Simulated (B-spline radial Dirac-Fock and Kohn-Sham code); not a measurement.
Binding energies of Rf⁸²⁺ at several levels of theory

System: Rf⁸²⁺, configuration [Ar] 3d4 (predicted ground configuration).

The density-functional columns are spherical, spin-unpolarised Dirac-Kohn-Sham results without Breit or QED terms: −ε is minus the orbital energy of the initial state and ΔSCF the difference of two total energies. The reference in the last column comes from ΔSCF Dirac-Fock with Breit, self-energy and vacuum polarisation, finite nucleus, configuration average. All numbers are from a radial atomic solver, in eV; a selection of levels is shown. For the 1s level of heavy atoms much of the gap between ΔSCF and the reference is the Breit and QED part, -1143.4 eV here; for other levels the error of the functional can be larger.

| level | LDA −ε | LDA ΔSCF | Dirac-Fock |
| --- | --- | --- | --- |
| K | 164194.7 | 165216.5 | 164052.8 |
| L1 | 37800.2 | 38045.9 | 38010.1 |
| L2 | 36960.5 | 37273.8 | 37066.5 |
| L3 | 29698.5 | 29933.2 | 29880.1 |
| M1 | 14398.4 | 14498.0 | 14517.3 |
| M2 | 14050.9 | 14158.7 | 14120.0 |
| M3 | 12151.0 | 12242.9 | 12236.5 |
| M4,5 | 11450.7 | 11556.1 | 11543.6 |

Values without a named source are computed, but for edge energies of neutral atoms, which are taken from tables.
